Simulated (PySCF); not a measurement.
Field gradients from PBE0/pcSseg-1 densities (PySCF, non-relativistic) at GFN2-xTB geometries, isolated species, one conformer each; χzz is the principal value of largest magnitude, with Q(17O) = −0.0256 b, Q(14N) = 0.02044 b. Where η is near 1, a small change in the tensor can flip the sign of χzz. GFN2-xTB bond lengths can be off by several hundredths of an ångström, more for odd bonds, and the gradients follow them. These gradients aren't converged with respect to the basis.

Question: Rank these 17O sites by the size of the quadrupole coupling, smallest first.
A. The carbonyl oxygen of `O=C(Cl)c1ccc([SiH3])s1`
B. O2 (ether oxygen) in `[CH3:1][O:2][C@@H:3]([CH3:4])[C:5](=[O:6])[N:7]([CH3:8])[CH3:9]`
C. The carbonyl oxygen of `C=C[C@](F)(C(=O)Cl)C(C)C`
D. O5 (ester single-bonded oxygen) in `[CH3:1]/[C:2](=[CH:3]\[CH2:4][O:5][CH:6]=[O:7])[CH:8]([Cl:9])[Cl:10]`

Answer: A (9.150 MHz), C (9.548 MHz), D (9.994 MHz), B (11.99 MHz).

Q: These 14N couplings (χzz in MHz, η) are listed in rising order: (-5.581, 0.01); (-4.699, 0.16); (2.508, 0.55). Assign them to: N8 (pyrrole-type nitrogen) in `[N:1]#[C:2][c:3]1[c:4]([Cl:5])[n:6][n:7][n:8]1[SiH3:9]`; the nitrile nitrogen of `C=C(/C=C\C#N)[SiH2]F`; the cyano nitrogen of `CC#C[Si@@H](C#N)CF`.

A: -5.581 MHz, η 0.01: the cyano nitrogen of `CC#C[Si@@H](C#N)CF`; -4.699 MHz, η 0.16: the nitrile nitrogen of `C=C(/C=C\C#N)[SiH2]F`; 2.508 MHz, η 0.55: N8 (pyrrole-type nitrogen) in `[N:1]#[C:2][c:3]1[c:4]([Cl:5])[n:6][n:7][n:8]1[SiH3:9]`.

All sites together:

| nucleus | site | Vzz (au) | η | χzz (MHz) |
| --- | --- | --- | --- | --- |
| 17O | O5 (ester single-bonded oxygen) in [CH3:1]/[C:2](=[CH:3]\[CH2:4][O:5][CH:6]=[O:7])[CH:8]([Cl:9])[Cl:10] | 1.661 | 0.37 | -9.994 |
| 17O | the carbonyl oxygen of O=C(Cl)c1ccc([SiH3])s1 | -1.521 | 0.31 | 9.150 |
| 17O | O2 (ether oxygen) in [CH3:1][O:2][C@@H:3]([CH3:4])[C:5](=[O:6])[N:7]([CH3:8])[CH3:9] | -1.993 | 0.98 | 11.99 |
| 17O | the carbonyl oxygen of C=C[C@](F)(C(=O)Cl)C(C)C | -1.587 | 0.42 | 9.548 |
| 14N | N8 (pyrrole-type nitrogen) in [N:1]#[C:2][c:3]1[c:4]([Cl:5])[n:6][n:7][n:8]1[SiH3:9] | 0.522 | 0.55 | 2.508 |
| 14N | the nitrile nitrogen of C=C(/C=C\C#N)[SiH2]F | -0.978 | 0.16 | -4.699 |
| 14N | the cyano nitrogen of CC#C[Si@@H](C#N)CF | -1.162 | 0.01 | -5.581 |

Run times: 7 timed runs behind this (PBE0/pcSseg-1 NMR shielding; inputs of 12 to 22 atoms) took 37 s to 2 min of wall time each (median 70 s), on one thread of various Arm Neoverse and Intel Xeon processors (where recorded). Some hosts were shared, so the times are rough.
